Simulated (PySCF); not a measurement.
Input and output of a TDDFT job on `C=C1OBC[C@@H]1C`.

Level of theory: PySCF, TDDFT PBE0/def2-SVPD, vertical, gas phase, core orbitals frozen in the response.

Input of the driver that calls PySCF (job settings, then Cartesian coordinates in Å):

```
{"job": {"kind": "uv", "xc": "PBE0", "basis": "def2-SVPD", "nstates": 8, "ntriplets": 3}, "charge": 0, "multiplicity": 1}
C     -1.6665    -1.4442     0.4656
C     -0.4667    -0.9329     0.2415
O      0.6689    -1.5158     0.7458
B      1.7839    -0.9043     0.3217
C      1.4056     0.3050    -0.6445
C     -0.1340     0.3150    -0.5537
C     -0.6633     1.5580     0.1634
H     -1.7941    -2.3336     1.0554
H     -2.5486    -0.9859     0.0592
H      2.8254    -1.2994     0.6675
H      1.7375     0.1295    -1.6689
H      1.8257     1.2659    -0.3488
H     -0.6000     0.2542    -1.5411
H     -0.4107     2.4552    -0.3980
H     -0.2259     1.6345     1.1568
H     -1.7448     1.5077     0.2667
```

The self-consistent field part of the output:

```
coarse grid: 13184 points
cycle   1  E = -295.3661285307  dE =  9.069e-01  |g| = 5.869e-01  |ddm| = 7.625e+00
cycle   2  E = -295.3133189454  dE =  5.281e-02  |g| = 7.995e-01  |ddm| = 2.009e+00
cycle   3  E = -295.4409424087  dE = -1.276e-01  |g| = 1.099e-01  |ddm| = 1.085e+00
cycle   4  E = -295.4432662229  dE = -2.324e-03  |g| = 3.237e-02  |ddm| = 1.935e-01
cycle   5  E = -295.4434882394  dE = -2.220e-04  |g| = 1.025e-02  |ddm| = 6.832e-02
cycle   6  E = -295.4435113553  dE = -2.312e-05  |g| = 4.534e-03  |ddm| = 2.518e-02
cycle   7  E = -295.4435163639  dE = -5.009e-06  |g| = 6.795e-04  |ddm| = 9.269e-03
final grid: 126808 points
cycle   8  E = -295.4949508700  dE = -4.418e-05  |g| = 1.055e-02  |ddm| = 1.688e-01
cycle   9  E = -295.4949258192  dE =  2.505e-05  |g| = 1.550e-02  |ddm| = 4.246e-02
cycle  10  E = -295.4949754778  dE = -4.966e-05  |g| = 1.535e-03  |ddm| = 2.369e-02
cycle  11  E = -295.4949759952  dE = -5.174e-07  |g| = 2.128e-04  |ddm| = 2.286e-03
cycle  12  E = -295.4949760025  dE = -7.229e-09  |g| = 1.156e-04  |ddm| = 7.567e-04
cycle  13  E = -295.4949760055  dE = -2.997e-09  |g| = 4.214e-05  |ddm| = 2.527e-04
cycle  14  E = -295.4949760059  dE = -4.541e-10  |g| = 8.169e-06  |ddm| = 9.141e-05
converged SCF energy = -295.4949760059
```

Task: What follows in the output?

Result: 
```
Static polarisability (au): isotropic 74.173, principal 57.955 73.034 91.530

Singlet excitations
state   eV       nm        f      main configurations
  1   5.7585    215.3   0.11311   H->L 0.93
  2   6.4475    192.3   0.04516   H->L+1 0.77, H->L+2 0.15
  3   6.6139    187.5   0.00031   H-1->L 0.95
  4   6.9635    178.0   0.18136   H->L+2 0.77, H->L+1 0.12
  5   7.2870    170.1   0.02328   H->L+3 0.85
  6   7.5895    163.4   0.00771   H->L+4 0.88
  7   7.6950    161.1   0.07731   H->L+5 0.86
  8   7.7198    160.6   0.00113   H-2->L 0.87

Triplet excitations (Tamm-Dancoff, eV): 4.1895 5.4374 6.0826
```

The SCF starts on a coarse grid; the energy jumps when the final grid takes over, and dE counts afresh there. The run used 215 basis functions and 14 SCF iterations for the ground state.

Hardware: Intel Xeon, one thread (shared host). Cost: 42 s, 0.87 GiB resident at most.

Task: What frontier levels and dipole did the ground state of this run have?

Result: HOMO -6.98 eV, LUMO -0.31 eV, dipole 1.67 D.

Geometry: GFN2-xTB; no solvent, vibrations or thermal averaging.
